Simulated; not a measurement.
Species: the lawrencium ion Lr2+. Configuration: [Rn] 5f14 7s1. Calculated with a radial shooting solver on a logarithmic mesh with Libxc functionals: Dirac Kohn-Sham, Slater X-alpha with alpha = 1.008, spin-unpolarised, spherical densities, finite nucleus; Fermi nuclear charge, rms radius 5.95 fm (estimated from 0.836 A^(1/3) + 0.57 fm).

Radial electron density D(r) = 4 pi r^2 rho(r):

r (bohr),D(r) (e/bohr)
0.002312,102.2
0.003158,129.8
0.004314,154.9
0.005894,170.7
0.008052,171.3
0.011,158.8
0.01491,148.8
0.02037,160.9
0.02783,192.8
0.03801,204.4
0.05193,177.9
0.07095,174.7
0.09693,205.3
0.1324,171.7
0.1809,137.7
0.2471,156.4
0.3376,100.8
0.4613,58.70
0.6302,56.17
0.8609,36.59
1.176,19.52
1.607,8.124
2.195,2.296
2.999,0.6264
4.097,0.1460
5.597,0.01321
7.646,0.0002802

D(r) has 5 maxima, at r = 0.00697, 0.0354, 0.100, 0.239, 0.550 bohr, and minima at 0.0153, 0.0619, 0.174, 0.492 bohr, inside which lie 2.15, 10.71, 30.29, 63.92 electrons.

The calculation behind this took 0.25 s on one thread (processor not recorded).
